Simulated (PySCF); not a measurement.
PySCF 2.14 output of an unrestricted r2SCAN calculation on a single atom or ion in cc-pwCVTZ-X2C (13s12p10d8f4g1h, 202 functions), with scalar relativity by spin-free X2C-1e:

```
SCF conv_tol = 1e-09
number electrons alpha = 51  beta = 47
    J. W. Furness, A. D. Kaplan, J. Ning, J. P. Perdew, and J. Sun.,  J. Phys. Chem. Lett. 11, 8208-8215 (2020)
    J. W. Furness, A. D. Kaplan, J. Ning, J. P. Perdew, and J. Sun.,  J. Phys. Chem. Lett. 11, 9248-9248 (2020)
    J. W. Furness, A. D. Kaplan, J. Ning, J. P. Perdew, and J. Sun.,  J. Phys. Chem. Lett. 11, 8208-8215 (2020)
    J. W. Furness, A. D. Kaplan, J. Ning, J. P. Perdew, and J. Sun.,  J. Phys. Chem. Lett. 11, 9248-9248 (2020)
cycle= 1 E= -32944.5688818202  delta_E= -0.0297  |g|= 0.242  |ddm|= 0.615
cycle= 2 E= -32944.5529779987  delta_E= 0.0159  |g|= 0.464  |ddm|= 0.167
cycle= 3 E= -32944.5746156596  delta_E= -0.0216  |g|= 0.00936  |ddm|= 0.112
cycle= 4 E= -32944.5746211672  delta_E= -5.51e-06  |g|= 0.00343  |ddm|= 0.0138
cycle= 5 E= -32944.5746235164  delta_E= -2.35e-06  |g|= 0.000807  |ddm|= 0.00537
cycle= 6 E= -32944.5746237535  delta_E= -2.37e-07  |g|= 8.45e-05  |ddm|= 0.00441
cycle= 7 E= -32944.5746237886  delta_E= -3.51e-08  |g|= 3.5e-05  |ddm|= 0.00288
cycle= 8 E= -32944.5746237972  delta_E= -8.59e-09  |g|= 1.17e-05  |ddm|= 0.00197
cycle= 9 E= -32944.5746237979  delta_E= -7.2e-10  |g|= 3.7e-06  |ddm|= 0.000662
converged SCF energy = -32944.5746237979  <S^2> = 6.0068193  2S+1 = 5.002727
```

The run itself started from symmetry-adapted Hartree-Fock orbitals and held the occupation by maximum overlap, on a logarithmic radial grid, so the iterations belong to that start.

Problem. Which element, charge and spin multiplicity is this?

Solution. Cf (californium, neutral), multiplicity 5; the state was [Rn] 5f10 7s2, one real determinant.

⟨L²⟩ = 34.03 against 42 for a pure I term, so this real determinant mixes terms. Spin-orbit coupling, absent here, splits the open shell strongly.

Time and hardware: the PySCF run behind this needed 53 s (wall time) on one thread of Arm Neoverse V1. The host was shared with other jobs, which can slow a run. Work shared with other runs, such as the integrals, isn't counted.
